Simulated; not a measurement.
All-electron atom: Th9+ in [Xe] 4f14 5d(3/2: 3, 5/2: 6) 6s2 6p(1/2: 2, 3/2: 0) (not the ground configuration).

All-electron calculation, Dirac Kohn-Sham, BLYP, spin-unpolarised, spherical densities, finite nucleus; Fermi nuclear charge, rms radius 5.7848 fm. Program: a radial shooting solver on a logarithmic mesh with Libxc functionals.

Energy parts (hartree):
| part | energy |
|---|---|
| total | -26502.4758 |
| kinetic | 32054.7463 |
| electron-nucleus | -67660.4410 |
| Hartree | 9559.5635 |
| exchange-correlation | -456.3445 |

Orbitals (lengths in bohr, moments of r in powers of bohr; r(max) is where P^2 peaks):
orbital,occ.,eigenvalue (hartree),<1/r>,r(max),<r^2>,<r^4>,small-component weight
1s1/2,2,-4034.931,117.8,0.008453,0.0002787,2.205e-07,1.21e-01
2s1/2,2,-751.1341,29.66,0.05021,0.004120,0.00003024,2.84e-02
2p1/2,2,-724.6400,29.64,0.03601,0.002849,0.00001737,2.85e-02
2p3/2,4,-598.4597,22.22,0.04469,0.004016,0.00003170,2.43e-02
3s1/2,2,-191.5396,10.82,0.1415,0.02664,0.001077,9.71e-03
3p1/2,2,-179.3490,10.73,0.1311,0.02396,0.0009160,9.67e-03
3p3/2,4,-150.4476,8.776,0.1484,0.03012,0.001420,8.44e-03
3d3/2,4,-130.7252,8.680,0.1144,0.02267,0.0009049,8.33e-03
3d5/2,6,-124.7919,8.276,0.1190,0.02431,0.001027,8.02e-03
4s1/2,2,-51.42420,4.633,0.3155,0.1242,0.02215,3.49e-03
4p1/2,2,-45.94084,4.527,0.3115,0.1242,0.02266,3.39e-03
4p3/2,4,-38.48500,3.852,0.3454,0.1523,0.03389,2.92e-03
4d3/2,4,-29.63471,3.670,0.3336,0.1528,0.03612,2.71e-03
4d5/2,6,-28.25430,3.529,0.3434,0.1618,0.04042,2.59e-03
4f5/2,6,-16.64375,3.253,0.2939,0.1581,0.04509,2.25e-03
4f7/2,8,-16.29118,3.200,0.2982,0.1627,0.04764,2.21e-03
5s1/2,2,-14.64105,2.049,0.6592,0.5387,0.4060,1.11e-03
5p1/2,2,-12.53388,1.941,0.6795,0.5866,0.4893,1.02e-03
5p3/2,4,-10.78686,1.698,0.7499,0.7149,0.7251,8.64e-04
5d3/2,3,-7.65663,1.490,0.8131,0.8971,1.188,6.91e-04
5d5/2,6,-7.38973,1.441,0.8359,0.9477,1.324,6.59e-04
6s1/2,2,-5.46695,0.9522,1.352,2.213,6.682,3.36e-04
6p1/2,2,-4.75579,0.8804,1.445,2.557,8.980,2.96e-04
6p3/2,0,-4.33272,0.7955,1.581,3.027,12.51,2.59e-04

The highest occupied level is 6p1/2 at -129.41 eV. The electron density at the nucleus is 5.219e+06 e/bohr^3. Summed over all electrons, <r^2> = 28.45 bohr^2, which gives a Langevin (diamagnetic) susceptibility term of -22.5 x 10^-6 cm^3/mol.

Timing: the calculation behind this took 0.23 s on one thread (processor not recorded).
